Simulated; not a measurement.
Question: All-electron atom: Pu49+ in [Kr] 4d8 6s1 (not the ground configuration). Method: Dirac Kohn-Sham, PBE, spin-unpolarised, spherical densities, finite nucleus; open shells fill j = l - 1/2 first; Fermi nuclear charge, rms radius 5.8948 fm; computed with a radial shooting solver on a logarithmic mesh with Libxc functionals. Some entries of the table are withheld. Estimate them.

orbital  occ.  eigenvalue (hartree)  <1/r> (bohr^-1)  <r^2> (bohr^2)
1s1/2       2             -4567.742            127.3       0.0002466
2s1/2       2             -932.5208            32.35        0.003617
2p1/2       2             -903.9749              (1)        0.002477
2p3/2       4             -747.3863              (2)        0.003637
3s1/2       2             -301.8628            11.85         0.02304
3p1/2       2             -288.9067            11.76         0.02061
3p3/2       4             -251.9197            9.399         0.02638
3d3/2       4             -231.5558            9.275         0.01969
3d5/2       6             -224.1129            8.811         0.02120
4s1/2       2             -133.6271            5.491         0.09452
4p1/2       2                   (3)            5.407         0.09227
4p3/2       4                   (4)            4.596          0.1110
4d3/2       4                   (5)            4.468          0.1037
4d5/2       4                   (6)            4.307          0.1088
6s1/2       1             -47.63615            1.940          0.6859

Answer: 
(1) 2p1/2 <1/r> (bohr^-1): 32.34
(2) 2p3/2 <1/r> (bohr^-1): 23.37
(3) 4p1/2 eigenvalue (hartree): -127.7840
(4) 4p3/2 eigenvalue (hartree): -116.0585
(5) 4d3/2 eigenvalue (hartree): -106.9933
(6) 4d5/2 eigenvalue (hartree): -104.6512

Run time: the calculation behind this took 0.1 s of wall time on one thread (processor not recorded).
